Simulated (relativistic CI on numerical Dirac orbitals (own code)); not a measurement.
**Bk⁸⁸⁺: computed level list**

Method of calculation: Dirac-Coulomb-Breit CI, KLI orbitals optimised for each configuration, model QED, unscaled Slater integrals (own radial code, finite nucleus).

CI space (outside the closed core 1s2): 2s²2p⁵, 2s2p⁶, 2s²2p⁴3s, 2s²2p⁴3p, 2s²2p⁴3d, 2p⁶3s, 2p⁶3p, 2p⁶3d, 2s2p⁵3s, 2s2p⁵3p, 2s2p⁵3d, 2s²2p⁴4s, 2s²2p⁴4p, 2s²2p⁴4d, 2s²2p⁴4f, 2s²2p³3s², 2s²2p³3s3p, 2s²2p⁴5s, 2s²2p³3s3d, 2s²2p⁴5p, 2s²2p³3p², 2s²2p⁴5d, 2s²2p⁴5f, 2s²2p⁴5g, 2s²2p³3p3d, 2s2p⁵4s, 2s2p⁴3s², 2s²2p³3d², 2s2p⁵4p, 2s2p⁵4d, 2s2p⁵4f, 2s2p⁴3s3p, 2s2p⁴3s3d, 2s2p⁴3p², 2s2p⁴3p3d, 2s2p⁵5s. Levels of other configurations are missing.

```tsv
No.	Configuration	Term	J	E (eV)	%	Landé g	Lifetime (s)	jj configuration (%)
41	2s2p⁵3p	²D	3/2	20541.7	59	0.953	6.77e-16	2s 2p3/2^3 3p1/2 (100)
42	2s²2p⁴4s	⁴P	5/2	21037.8	67	1.415	2.76e-15	2p3/2^2 4s (100)
43	2s²2p⁴4s	²P	3/2	21043.8	56	1.131	1.55e-15	2p3/2^2 4s (100)
44	2s²2p⁴4p	²D°	5/2	21125.4	37	1.148	2.75e-15	2p3/2^2 4p1/2 (100)
45	2s²2p⁴4p	⁴P°	3/2	21125.9	30	1.399	2.83e-15	2p3/2^2 4p1/2 (100)
46	2s²2p⁴4s	²S	1/2	21135.1	66	1.981	2.07e-15	2p3/2^2 4s (100)
47	2s²2p⁴3p	⁴D°	5/2	21219.3	54	1.384	3.29e-14	2p1/2 2p3/2^3 3p3/2 (100)
48	2s²2p⁴4p	²P°	1/2	21220.3	72	0.664	2.84e-15	2p3/2^2 4p1/2 (98)
49	2s²2p⁴3p	²P°	1/2	21224.8	37	1.500	2.53e-14	2p1/2 2p3/2^3 3p3/2 (98)
50	2s²2p⁴3p	²D°	3/2	21227.1	54	1.126	2.87e-14	2p1/2 2p3/2^3 3p3/2 (100)
51	2s²2p⁴3p	²F°	7/2	21232.7	67	1.185	2.98e-14	2p1/2 2p3/2^3 3p3/2 (100)
52	2s²2p⁴3p	²P°	3/2	21246.5	35	1.350	2.84e-14	2p1/2 2p3/2^3 3p3/2 (100)
53	2s²2p⁴3p	²D°	5/2	21252.6	69	1.151	2.58e-14	2p1/2 2p3/2^3 3p3/2 (100)
54	2s²2p⁴3p	²P°	1/2	21335.7	87	0.570	2.60e-14	2p1/2 2p3/2^3 3p3/2 (100)
55	2s²2p⁴3d	⁴D	1/2	21419.3	81	0.153	4.28e-15	2p1/2 2p3/2^3 3d3/2 (100)
56	2s²2p⁴3d	⁴F	3/2	21433.1	38	0.861	2.22e-15	2p1/2 2p3/2^3 3d3/2 (100)
57	2s²2p⁴3d	⁴F	5/2	21436.8	57	0.992	6.50e-16	2p1/2 2p3/2^3 3d3/2 (100)
58	2s²2p⁴3d	²G	7/2	21438.1	60	0.956	5.23e-14	2p1/2 2p3/2^3 3d3/2 (100)
59	2s²2p⁴3d	²P	1/2	21464.5	36	1.647	1.59e-16	2p1/2 2p3/2^3 3d3/2 (99)
60	2s²2p⁴3d	²F	5/2	21466.0	48	1.028	2.38e-16	2p1/2 2p3/2^3 3d3/2 (100)
61	2s²2p⁴3d	²D	3/2	21473.9	36	1.155	1.69e-16	2p1/2 2p3/2^3 3d3/2 (99)
62	2s²2p⁴4p	⁴D°	7/2	21724.6	67	1.293	7.03e-15	2p3/2^2 4p3/2 (100)
63	2s²2p⁴4p	²D°	5/2	21725.3	52	1.289	7.12e-15	2p3/2^2 4p3/2 (100)
64	2s²2p⁴4p	²P°	1/2	21726.3	51	1.225	7.24e-15	2p3/2^2 4p3/2 (100)
65	2s²2p⁴3d	⁴D	7/2	21733.8	45	1.279	1.62e-13	2p1/2 2p3/2^3 3d5/2 (99)
66	2s²2p⁴3d	²G	9/2	21751.6	67	1.139	7.63e-13	2p1/2 2p3/2^3 3d5/2 (100)
67	2s²2p⁴4p	²P°	3/2	21752.5	52	1.281	7.04e-15	2p3/2^2 4p3/2 (100)
68	2s²2p⁴3d	²P	3/2	21752.5	47	1.291	6.96e-15	2p1/2 2p3/2^3 3d5/2 (99)
69	2s²2p⁴3d	²F	5/2	21753.6	46	1.122	1.31e-13	2p1/2 2p3/2^3 3d5/2 (99)
70	2s²2p⁴3d	²D	5/2	21767.6	58	1.228	1.25e-13	2p1/2 2p3/2^3 3d5/2 (99)
```

Energies count from the lowest computed level; ° marks odd parity; lifetimes are radiative, by E1, M1, E2, M2 decay to levels of this space only. Filled j subshells are mostly left out of the jj labels.

The mean weight of the leading LS term, summed over parents, in these 30 levels is 54 %, and that of the leading jj configuration (from the same eigenvectors) 100 %, so jj coupling describes them better and the LS labels are nominal.

At this charge energies of transitions that change n are usually good to better than 1 %, and those within a shell (Δn = 0) to a few per cent.

LS names give the leading component of a level, which can be under half, so a name can repeat, a term be missing and a line seem to break the LS rules.

Time and hardware: the calculation behind this took 4.1 s of wall time on one thread (processor not recorded).
